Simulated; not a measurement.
Reactions of C$_{3}$H$_{2}$OS, SMILES `C#CC(=O)S`.

Gas-phase electronic energies from the program, PBE0-D4/def2-TZVP geometries. CCSD(T)/CBS adds triple-zeta CCSD(T) − MP2 to the extrapolated MP2 energy (def2 sets, frozen cores). This one scheme is used for every species, atoms too. DFT in def2-TZVPP. B3LYP here is the variant with VWN-RPA as its local correlation; programs differ in this. Open shells (•) are unrestricted, without spin–orbit coupling. Spin–orbit coupling would lower the free atoms: a little for C, O, S. For Se outer-core shells are correlated without core-valence functions, so the limit isn't a true one: a few kJ/mol of doubt a bond, and 10 to 20 or more in all where bonds break to atoms. Scalar relativity is left out up to krypton. Each species was taken in one conformer, which may not be the lowest.

```json
{"reaction": "`C#CC(=O)S` + `C[SeH]` → `O=C(S)C[SeH]` + `C#C`", "CCSD(T)/CBS(def2) (kJ/mol)": "?"}
{"reaction": "`C#CC(=O)S` + H₂ → `C#CC=O` + H₂S", "CCSD(T)/CBS(def2) (kJ/mol)": "-26"}
{"reaction": "`C#CC(=O)S` + H₂O → `C#CC(=O)O` + H₂S", "CCSD(T)/CBS(def2) (kJ/mol)": "?"}
{"reaction": "`C#CC(=O)S` + `O=C[SeH]` → `O=C[Se]C(=O)S` + `C#C`", "CCSD(T)/CBS(def2) (kJ/mol)": "8"}
{"reaction": "`C#CC(=O)S` → `C#CSC=O`", "CCSD(T)/CBS(def2) (kJ/mol)": "20"}
{"reaction": "`C#CC(=O)S` → 3 C• + 2 H• + O• + S•", "CCSD(T)/CBS(def2) (kJ/mol)": "3047"}
```

(1) Fill in the missing values. (Best estimate.)

Largest T1 diagnostic: 0.017, for `C#CSC=O`.

## Answers

(1) The program gave: `C#CC(=O)S` + `C[SeH]` → `O=C(S)C[SeH]` + `C#C`: -2.0 kJ/mol; `C#CC(=O)S` + H₂O → `C#CC(=O)O` + H₂S: -22.0 kJ/mol.

Wall times of runs on species here (2 to 9 atoms): PBE0-D4/def2-TZVPP single point (12 runs), 0.05 to 6 s each; PBE0-D4/def2-TZVP relaxation (12 runs), 0.15 s to 1.7 min each; CCSD(T)/def2-TZVPP single point (12 runs), 0.1 s to 6.2 min each; PBE0-D4/def2-TZVP vibrational analysis (11 runs), 0.15 s to 3.6 min each. They ran on 2 to 4 threads of various AMD EPYC and Arm Neoverse processors (where recorded). Some hosts were shared, so the times are rough. The program was a development build.
